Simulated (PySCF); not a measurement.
Isomers of C5H8F4O. Computed with PySCF 2.14.0, PBE0-D3(BJ)/def2-SVP geometry optimisation, gas phase. One conformer each; no zero-point energy, no entropy. No frequencies were run at this level. Point groups hold within 0.08 Å.

Question: Rank from lowest to highest electronic energy at this level (kcal/mol).
A. `[CH3:1][C@@H:2]([F:3])[O:4][CH2:5][CH2:6][C:7]([F:8])([F:9])[F:10]` with C1–C2–O4–C5 174°, C2–O4–C5–C6 86°, O4–C5–C6–C7 61°
B. `[CH3:1][CH2:2][O:3][CH2:4][C@H:5]([F:6])[C:7]([F:8])([F:9])[F:10]` with C1–C2–O3–C4 -72°, C2–O3–C4–C5 -168°, O3–C4–C5–F6 -171°
C. `[F:1][CH2:2][CH2:3][CH2:4][O:5][CH2:6][C:7]([F:8])([F:9])[F:10]` with F1–C2–C3–C4 -59°, C2–C3–C4–O5 -62°, C3–C4–O5–C6 162°, C4–O5–C6–C7 81°
D. `[CH3:1][CH:2]([CH3:3])[O:4][C@H:5]([F:6])[C:7]([F:8])([F:9])[F:10]` with C1–C2–O4–C5 -148°, C2–O4–C5–F6 -79°
E. `[CH3:1][CH2:2][O:3][C@@H:4]([F:5])[CH2:6][C:7]([F:8])([F:9])[F:10]` with C1–C2–O3–C4 178°, C2–O3–C4–F5 73°, O3–C4–C6–C7 69°

Answer: A (0.0), E (1.1), D (5.3), C (14.1), B (16.6).

Neighbours under 2.5 kcal/mol apart (C[C@@H](F)OCCC(F)(F)F and CCO[C@@H](F)CC(F)(F)F; FCCCOCC(F)(F)F and CCOC[C@H](F)C(F)(F)F) can change places with a better method, another conformer or zero-point energy.

| SMILES | E (Eh) | E rel (kcal/mol) | dipole (D) | point group | A, B, C (MHz) |
| --- | --- | --- | --- | --- | --- |
| C[C@@H](F)OCCC(F)(F)F | -668.78424 | 0.0 | 3.23 | C1 | 2547, 725.4, 702.4 |
| CCO[C@@H](F)CC(F)(F)F | -668.78245 | 1.1 | 1.58 | C1 | 2003, 775.3, 639.0 |
| CC(C)O[C@H](F)C(F)(F)F | -668.77582 | 5.3 | 3.17 | C1 | 2335, 809.0, 691.5 |
| FCCCOCC(F)(F)F | -668.76171 | 14.1 | 1.25 | C1 | 3131, 535.8, 521.7 |
| CCOC[C@H](F)C(F)(F)F | -668.75777 | 16.6 | 2.93 | C1 | 2425, 727.4, 637.1 |

Question: How do the relative energies change in single points at CAM-B3LYP/pcSseg-1 (no added dispersion term) on the same geometries?

Answer: 
```tsv
SMILES	PBE0-D3(BJ)/def2-SVP (kcal/mol)	CAM-B3LYP/pcSseg-1 (kcal/mol)	shift
C[C@@H](F)OCCC(F)(F)F	0.0	0.0	0.0
CCO[C@@H](F)CC(F)(F)F	1.1	1.1	0.0
CC(C)O[C@H](F)C(F)(F)F	5.3	5.5	+0.2
FCCCOCC(F)(F)F	14.1	13.7	-0.4
CCOC[C@H](F)C(F)(F)F	16.6	16.5	-0.1
```

Each column counts from its own lowest isomer. The order is unchanged; the largest shift is 0.4 kcal/mol.

Question: As an exercise, what shares would exp(−E/RT) give at 1000 K from these electronic energies alone (no entropy, no degeneracies)?

Answer: RT = 1.987 kcal/mol: C[C@@H](F)OCCC(F)(F)F 61.0 %, CCO[C@@H](F)CC(F)(F)F 34.7 %, CC(C)O[C@H](F)C(F)(F)F 4.3 %, FCCCOCC(F)(F)F under 0.1 %, CCOC[C@H](F)C(F)(F)F under 0.1 %.

Wall time of the runs with 18 atoms in the input: CAM-B3LYP/pcSseg-1 NMR shielding (5 runs), 66 s to 2.1 min each; PBE0-D3(BJ)/def2-SVP geometry optimisation (5 runs), 4.1 to 6.7 min each. They ran on one thread of Arm Neoverse V1 or Intel Xeon at 2.5 GHz. This isn't a like-for-like benchmark. The hosts were shared with other jobs.
